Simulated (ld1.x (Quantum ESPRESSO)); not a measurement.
Pseudopotential generation for U: TM semilocal, PBE, scalar-relativistic.

ld1.x (Quantum ESPRESSO) 7.5 input, shortened:

```
&input
   title='U', zed=92., rel=1, dft='PBE', iswitch=3,
   config='[Rn] 5f4 6d0 7s2 7p0'
 /
 &inputp
   pseudotype=1, tm=.true., lloc=2,
   nlcc=.true.
 /
4
6S  1  0   2.00   0.00  1.50  1.50  0.0
6P  2  1   6.00   0.00  2.00  2.00  0.0
5F  4  3   4.00   0.00  1.35  1.35  0.0
6D  3  2   0.00   0.00  2.45  2.45  0.0
 &test
   configts(1)='5f4 6s2 6p6 6d0 7s2 7p0'
 /
```

Occupied shells without a wave of their own: 7s. They enter only through the test configuration that unscreens the potential, and ld1.x also counts them in the model core charge.

(1) Does this generation succeed?

Answers

(1) No. ld1.x (Quantum ESPRESSO) 7.5 stopped with "run_pseudo: Errors in PS-KS equation": the pseudo-atom solver did not find the valence states with the expected number of nodes, which is the usual sign of a ghost state. Before that it printed "Warning: n=2, l=0 expected 1 nodes, found 0".

Time and hardware: the calculation behind this lasted 0.72 s of wall time on one thread (processor not recorded).
